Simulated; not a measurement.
`C[CH2][ZnH]` + NH₃ → `[NH2][ZnH]` + `CC` at 400 K and 1 bar (ligand exchange at a Zn–C bond).

Gas-phase electronic energies from the program, PBE0-D4/def2-TZVP geometries. CCSD(T)/CBS is the MP2 limit (def2-TZVPP, def2-QZVPP) plus CCSD(T) − MP2 in def2-TZVPP, frozen cores. This one scheme is used for every species. Scalar relativity is left out up to krypton.

```
      species  CCSD(T)/CBS energy (Eh)  H − E (kJ/mol)  S (J/(mol·K))
`C[CH2][ZnH]`              -1858.07157           209.2          322.7
          NH₃                -56.50880           104.2          203.1
 `[NH2][ZnH]`              -1834.88092            99.5          279.2
         `CC`                -79.71954           213.5          244.3
```

H − E and S are ideal-gas, rigid-rotor, harmonic terms from PBE0-D4/def2-TZVP. 1 Eh = 2625.50 kJ/mol, R = 8.31446 J/(mol·K).

Task: By hand: ΔE, ΔH, ΔS and ΔG.

Result: ΔE = (-1834.88092) + (-79.71954) − (-1858.07157) − (-56.50880) = -0.02009 Eh = -52.7 kJ/mol. Δ(H − E) = 99.5 + 213.5 − 209.2 − 104.2 = -0.4, so ΔH = -53.1 kJ/mol. ΔS = 279.2 + 244.3 − 322.7 − 203.1 = -2.3 J/(mol·K). ΔG = -53.1 − 400 × (-2.3)/1000 = -52.2 kJ/mol.

Task: By hand: the equilibrium constant, and the temperature at which ΔG would vanish if ΔH and ΔS stayed fixed.

Result: log₁₀ K = −ΔG/(RT ln 10) = 6.8. ΔG = 0 at ΔH/ΔS = 23087 K, far beyond where these terms or the molecules hold.

The number of gas molecules stays the same, so ΔS is small and ΔH decides. A doubt of 5 kJ/mol in ΔE shifts log₁₀ K by 0.7 here. These are equilibria of isolated gas molecules and say nothing of rates. Largest T1 diagnostic: 0.016 (customary marks: 0.02 for closed shells, 0.045 for open ones).

Wall-clock times of runs on species here (4 to 9 atoms): PBE0-D4/def2-TZVPP single point (4 runs), 0.46 to 2 s each on 2 to 4 threads; CCSD(T)/def2-TZVPP single point (2 runs), 1.6 to 6 s each on 2 threads; PBE0-D4/def2-TZVP vibrational analysis (4 runs), 7.5 to 71 s each on 2 to 4 threads; CCSD(T)/def2-QZVPP single point (2 runs), 10 s to 4.8 min each on 2 threads. They ran on AMD EPYC 7R13 or Arm Neoverse V2 (where recorded). Some hosts were shared, so the times are rough. The program was a development build.
